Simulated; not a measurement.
Two members of one family (Series BiH2X), computed with an electronic-structure code in the gas phase; def2 core potentials for Bi, no spin–orbit coupling. The two geometries come from different levels. Binding counts from free atoms in the multiplicity of their measured ground term, without zero-point energy. A dash marks a value that wasn't run or was left out as unsound. The structures are stationary points that may keep the symmetry of their start.

First: BiH2(NMe2) (singlet, charge 0, PBE-D4/def2-SVP geometry).

```xyz
12

Bi    1.367   -0.461    1.656
H     1.821   -1.883    0.572
H     2.703    0.504    0.882
N    -0.130    0.446    0.308
C     0.243    0.519   -1.090
C    -1.463   -0.098    0.495
H     0.284   -0.474   -1.617
H     1.236    0.999   -1.207
H    -0.498    1.144   -1.641
H    -1.727   -0.143    1.572
H    -2.212    0.570    0.007
H    -1.624   -1.122    0.062
```

```csv
level,HOMO (eV),LUMO (eV),gap (eV),vertical IE (eV),vertical triplet (eV),binding per atom (eV)
r2SCAN-D4/def2-TZVP,-5.02,-1.45,3.58,7.71,3.23,3.34
PBE0-D4/def2-SVP,-5.90,-0.70,5.20,–,–,3.37
PBE0-D4/def2-TZVP,-6.04,-0.92,5.13,7.79,3.30,3.36
r2SCAN0-D4/def2-TZVP,-6.21,-0.78,5.43,–,–,3.28
CAM-B3LYP-D4/def2-TZVP,-7.36,-0.01,7.35,–,–,3.38
```

Second: BiH2(iPr) (singlet, charge 0, PBE0-D4/def2-SVP geometry).

```tsv
atom	x (Å)	y (Å)	z (Å)
Bi1	-0.936	0.103	-1.961
H2	-2.234	-1.099	-1.627
H3	-2.068	1.447	-1.572
C4	-0.154	0.005	0.208
C5	0.724	1.211	0.486
C6	0.561	-1.315	0.431
H7	-1.062	0.051	0.830
H8	0.182	2.161	0.358
H9	1.607	1.237	-0.176
H10	1.104	1.187	1.524
H11	0.939	-1.384	1.467
H12	-0.098	-2.180	0.265
H13	1.435	-1.425	-0.234
```

Q: What does the change do? Estimate second minus first.

A: 
```csv
level,Δ HOMO (eV),Δ LUMO (eV),Δ gap (eV),Δ vertical IE (eV),Δ vertical triplet (eV),Δ binding per atom (eV)
r2SCAN-D4/def2-TZVP,-0.95,0.64,1.59,0.82,0.96,0.21
PBE0-D4/def2-SVP,-0.81,0.60,1.42,–,–,0.21
PBE0-D4/def2-TZVP,-0.71,0.59,1.29,0.84,0.96,0.20
r2SCAN0-D4/def2-TZVP,-0.68,0.61,1.29,–,–,0.23
CAM-B3LYP-D4/def2-TZVP,-0.59,0.54,1.13,–,–,0.19
```

Wall time of the runs: PBE0-D4/def2-SVP single point (2 runs, 12 to 13 atoms), 1.2 to 2.8 s each; CAM-B3LYP-D4/def2-TZVP single point (2 runs, 12 to 13 atoms), 2.5 to 6 s each; PBE0-D4/def2-TZVP single point (6 runs, 12 to 13 atoms), 1.9 to 11 s each; r2SCAN0-D4/def2-TZVP single point (2 runs, 12 to 13 atoms), 3.7 to 9.5 s each; PBE0-D4/def2-SVP relaxation (13 atoms), 7 s; r2SCAN-D4/def2-TZVP single point (6 runs, 12 to 13 atoms), 3 to 14 s each; PBE-D4/def2-SVP relaxation (12 atoms), 22 s. They ran on 4 threads of Arm Neoverse V2 or Intel Xeon at 2.5 GHz. This isn't a like-for-like benchmark. The hosts were shared with other jobs. The program was a development build.
